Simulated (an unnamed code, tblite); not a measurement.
Forces on WO2(SMe)2 (C2H6O2S2W) at its PBE-D4/def2-SVP geometry. The state is a singlet with charge 0.

In the def2 sets W takes a core potential; there is no spin–orbit coupling. The xTB rows come from tblite. No other spin state of charge 0 was run.

GFN1-xTB (tblite), largest force 1.87 eV/Å:

```xyz
13
positions Å, forces eV/Å
C    -0.782    2.118    0.115   -0.159    0.103    0.026
C     1.234   -1.328   -1.353    0.017   -0.177   -0.093
O    -1.443   -1.884    2.459    0.591    0.865   -1.242
O     0.877   -0.271    1.898   -1.521   -0.516   -0.951
S    -2.005    0.898    0.763    1.172   -0.554   -0.065
S    -0.122   -2.280   -0.542    0.154    1.130    0.608
W    -0.615   -0.912    1.296    0.369   -0.286    1.234
H     0.017    2.298    0.860   -0.397   -0.039   -0.405
H    -1.342    3.055   -0.068    0.353   -0.488    0.123
H    -0.340    1.774   -0.840   -0.220    0.154    0.478
H     0.842   -0.414   -1.837    0.195   -0.455    0.258
H     1.659   -1.990   -2.131   -0.188    0.385    0.445
H     2.020   -1.065   -0.619   -0.366   -0.121   -0.417
```

GFN2-xTB (tblite), largest force 2.46 eV/Å:

```
C 0.346 0.414 -0.197
C 0.446 0.257 -0.288
O 0.573 0.871 -1.281
O -1.315 -0.403 -0.931
S -0.028 -0.028 -0.133
S -0.090 0.050 -0.092
W 0.858 -0.419 2.267
H -0.406 -0.113 -0.268
H 0.332 -0.466 0.110
H -0.271 0.113 0.438
H 0.118 -0.473 0.221
H -0.188 0.371 0.416
H -0.376 -0.175 -0.261
```

PBE-D4/def2-TZVP (unnamed code), largest force 0.34 eV/Å:

```
C 0.155 0.139 -0.077
C 0.169 0.116 -0.093
O 0.031 0.031 -0.039
O -0.038 -0.014 -0.020
S 0.188 -0.018 -0.020
S 0.072 0.163 0.052
W -0.045 0.014 -0.092
H -0.254 -0.072 -0.214
H 0.143 -0.259 0.053
H -0.147 0.095 0.291
H 0.105 -0.283 0.150
H -0.126 0.177 0.218
H -0.254 -0.090 -0.208
```

Wall time with 13 atoms in the input: PBE-D4/def2-TZVP single point in the unnamed code, 5.5 s on 4 threads, on Arm Neoverse V1. Time covers all that its run computed. The hosts were shared, so times are rough. The unnamed code was a development build.
